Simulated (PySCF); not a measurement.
Species: C6H8N (charge +1) with the pieces (SMILES) [NH2+]=C1C=CC=CC1, charge 1, multiplicity 1, gas phase. Level: CAM-B3LYP-D3(BJ)/def2-TZVP // B3LYP-D3(BJ)/def2-SVP (PySCF).  1 Ha = 27.2114 eV.

```
state (all at the geometry of the parent)  total energy (Ha)
-----------------------------------------  -----------------
parent, N electrons                               -287.90093
N − 1 electrons                                   -287.40000
N + 1 electrons                                   -288.10523
```

The lowest singlet excitation (Tamm–Dancoff, same level and geometry) is 4.11 eV; the HOMO lies at -12.89 eV against the vacuum level. Excitations are Tamm–Dancoff values on a coarser integration grid. The basis has no diffuse functions, so Rydberg states are missing or too high.

Q: Work out the vertical ionisation energy, the vertical electron affinity and the fundamental gap. How much is the lowest singlet exciton bound, and how far is −ε(HOMO) from the ionisation energy?

A: IE = E(N − 1) − E(N) = 0.50093 Ha = 13.63 eV. EA = E(N) − E(N + 1) = 0.20430 Ha = 5.56 eV. Both are measured against an electron at rest far away. Fundamental gap IE − EA = 8.07 eV. Exciton binding = fundamental gap − S1 = 8.07 − 4.11 = 3.96 eV for the lone molecule; screening in a film lowers it. IE − (−ε(HOMO)) = 13.63 − 12.89 = 0.74 eV, which is zero for the exact functional.
